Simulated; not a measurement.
Results of a calculation; reference values are marked as such.
All-electron atom: the nobelium ion No2+ in [Rn] 5f14.

Level of theory: scalar-relativistic Kohn-Sham, RPBE, spin-polarised, spherical densities, finite nucleus; Fermi nuclear charge, rms radius 5.9 fm (estimated from 0.836 A^(1/3) + 0.57 fm) (a radial shooting solver on a logarithmic mesh with Libxc functionals).

Energy parts (eV):
total: -994355.42
kinetic: 1228817.86
electron-nucleus: -2570998.82
Hartree: 363396.68
exchange-correlation: -15571.13

Orbitals (lengths in bohr, moments of r in powers of bohr; r(max) is where P^2 peaks):
| orbital | occ. | eigenvalue (eV) | <r> | r(max) |
|---|---|---|---|---|
| 1s | 2 | -149957.2 | 0.01161 | 0.006633 |
| 2s | 2 | -29228.79 | 0.04870 | 0.04084 |
| 2p | 6 | -23270.50 | 0.04692 | 0.03613 |
| 3s | 2 | -7622.444 | 0.1261 | 0.1166 |
| 3p | 6 | -6005.999 | 0.1329 | 0.1221 |
| 3d | 10 | -4822.411 | 0.1216 | 0.1004 |
| 4s | 2 | -2061.247 | 0.2702 | 0.2584 |
| 4p | 6 | -1535.621 | 0.2959 | 0.2815 |
| 4d | 10 | -1084.430 | 0.3056 | 0.2839 |
| 4f | 14 | -634.0505 | 0.2945 | 0.2421 |
| 5s | 2 | -486.8557 | 0.5457 | 0.5237 |
| 5p | 6 | -317.4284 | 0.6213 | 0.5885 |
| 5d | 10 | -161.6135 | 0.7162 | 0.6544 |
| 6s | 2 | -78.7957 | 1.206 | 1.097 |
| 6p | 6 | -40.6826 | 1.550 | 1.351 |
| 5f | 14 | -20.8777 | 1.047 | 0.7846 |

The highest occupied level is 5f at -20.878 eV. Summed over all electrons, <r^2> = 51.20 bohr^2, which gives a Langevin (diamagnetic) susceptibility term of -40.6 x 10^-6 cm^3/mol.

Time and hardware: the run behind this took 0.35 s (wall time) on one thread (processor not recorded).
